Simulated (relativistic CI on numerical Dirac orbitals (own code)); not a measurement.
**One change at a time: Md LIII**

Base calculation: Dirac-Coulomb-Breit CI, orbitals from a KLI potential per configuration, QED by a radiative potential, unscaled Slater integrals.

CI space (outside the closed core [Ar] 3d10): 4s2 4p6 4d10 4f3, 4s2 4p6 4d9 4f4, 4s2 4p6 4d10 4f2 5s, 4s2 4p5 4d10 4f4, 4s2 4p6 4d10 4f2 5p, 4s2 4p6 4d10 4f 5s2, 4s2 4p4 4d10 4f5, 4s 4p6 4d10 4f4, 4s2 4p6 4d9 4f3 5s, 4s2 4p6 4d10 4f 5s 5p, 4s2 4p6 4d10 4f2 5d, 4s2 4p6 4d9 4f2 5s2, 4s2 4p6 4d10 4f 5p2, 4s2 4p6 4d10 4f 5s 5d, 4s2 4p6 4d9 4f3 5p, 4s2 4p6 4d10 4f2 5f, 4p6 4d10 4f5, 4s2 4p6 4d10 4f 5p 5d, 4s2 4p6 4d10 4f2 5g, 4s2 4p6 4d10 4f2 6s, 4s2 4p5 4d10 4f3 5s, 4s2 4p6 4d10 4f 5d2, 4s2 4p5 4d10 4f2 5s2, 4s2 4p6 4d10 4f2 6p, 4s2 4p6 4d10 4f2 6d, 4s2 4p6 4d10 4f2 6g, 4s 4p6 4d10 4f2 5s2, 4s2 4p6 4d10 4f2 7s, 4p6 4d10 4f4 5s. Levels of other configurations are missing.

Variants: (1) only the first 3 configurations. Shifts of the energy above 4s2 4p6 4d10 4f3 4I°_9/2, in cm⁻¹, for the lowest level and the first level of each name with at least 55 % of one term (blank where a level changes its place among those of its configuration and J or its character, or is not in the variant):

```tsv
Level	Base	Δ(1)
4s2 4p6 4d10 4f3 4I°_9/2	0	0
4s2 4p6 4d10 4f3 4I°_11/2	184084	-445
4s2 4p6 4d10 4f3 2K°_13/2	245644	+78
4s2 4p6 4d10 4f3 4F°_5/2	248994	+2049
4s2 4p6 4d10 4f3 4G°_7/2	285052	+2711
4s2 4p6 4d10 4f3 4D°_1/2	306868	+3108
4s2 4p6 4d10 4f3 4I°_13/2	397962	-330
4s2 4p6 4d10 4f3 2H°_11/2	445638	+1148
4s2 4p6 4d10 4f3 2D°_5/2	479495	+1831
4s2 4p6 4d10 4f3 2P°_1/2	498642	+2194
4s2 4p6 4d10 4f3 2I°_13/2	504179	+969
4s2 4p6 4d10 4f3 2L°_17/2	512284	+1506
```

At this charge energies of transitions that change n are usually good to better than 1 %, and those within a shell (Δn = 0) to a few per cent.

Ionisation energy from the two ground configurations alone: base 2920.62 eV. The NIST ASD value (theoretical) is 2860 eV. The gap of more than 2 % comes from missing correlation, or from a tabulated value that is itself an estimate.

LS names give the leading component of a level, which can be under half, so a name can repeat, a term be missing and a line seem to break the LS rules.

Cost: of two timed runs behind this, the shorter took 1.1 s of wall time and the longer 17 s, on one thread (processor not recorded).
